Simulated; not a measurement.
Total energies of cis-MnF2(acac)2 (C₁₀H₁₄F₂MnO₄) from the program at r2SCAN0-D4/def2-TZVP, gas phase (1 Eh = 27.2114 eV = 2625.5 kJ/mol). The reference geometry is relaxed at PBE-D4/def2-SVP.

```xyz
31

Mn    0.620   -0.686    0.166
F     1.574   -1.089    1.587
F     1.214   -2.000   -0.841
O    -0.173    0.771    1.185
C     0.492    1.742    1.691
C    -0.240    2.535    2.742
C     1.803    2.097    1.306
C     2.470    1.488    0.223
C     3.792    2.024   -0.265
O     2.026    0.482   -0.439
H     0.305    3.448    3.045
H    -1.247    2.804    2.368
H    -0.392    1.889    3.632
H     2.278    2.957    1.794
H     4.092    2.950    0.256
H     3.734    2.208   -1.356
H     4.569    1.246   -0.114
O    -0.830   -1.807    0.759
C    -1.704   -2.337   -0.018
C    -2.508   -3.446    0.612
C    -1.952   -1.932   -1.345
C    -1.349   -0.793   -1.920
C    -1.771   -0.308   -3.284
O    -0.444   -0.087   -1.350
H    -3.318   -3.808   -0.046
H    -1.826   -4.286    0.855
H    -2.934   -3.093    1.572
H    -2.730   -2.457   -1.913
H    -2.660   -0.838   -3.668
H    -0.926   -0.457   -3.989
H    -1.966    0.782   -3.245
```

```tsv
state	geometry	energy (Eh)
charge 0 quartet	reference	-2040.98386
charge -1 quintet	reference	-2041.06461
free Mn atom (sextet)	–	-1150.93546
free F atom (doublet)	–	-99.72093
free O atom (triplet)	–	-75.05636
free C atom (triplet)	–	-37.83406
free H atom (doublet)	–	-0.49987
```

Single mean-field runs in def2-TZVP are fitted with def2-universal-jkfit.

Other spin states of the ions weren't run at this level and may lie lower.

**Question.** Work out the vertical electron affinity, to the quintet.

**Answer.** E(charge 0 quartet) − E(charge -1 quintet) = -2040.98386 − (-2041.06461) = 0.08075 Eh = 2.20 eV. The basis lacks diffuse functions, which makes affinities too small.

**Question.** What is the binding energy per atom against free atoms?

**Answer.** Atoms: 1 × (-1150.93546) + 2 × (-99.72093) + 4 × (-75.05636) + 10 × (-37.83406) + 14 × (-0.49987) = -2035.94154 Eh. Binding: -2035.94154 − (-2040.98386) = 5.04232 Eh = 137.21 eV, or 4.43 eV for each of 31 atoms (no zero-point energy, no counterpoise term).

 The doublet lies 1.34 eV above the quartet at this level but is left out (at the level of its geometry, ⟨S²⟩ 1.74, where a pure state has 0.75).

Timing: of two timed runs behind this (r2SCAN0-D4/def2-TZVP single point; inputs of 31 atoms), the shorter took 18 s of wall time and the longer 24 s, on one NVIDIA H100 GPU, with 2 threads of AMD EPYC 7R13. Launch command: `dft run in.yaml --threads 2 --pin off --events-out ev --progress --plain --max-ram 32768MiB --backend cuda --devices 0, --max-vram 18GiB`. The hosts and some GPUs were shared, and the program was a development build.
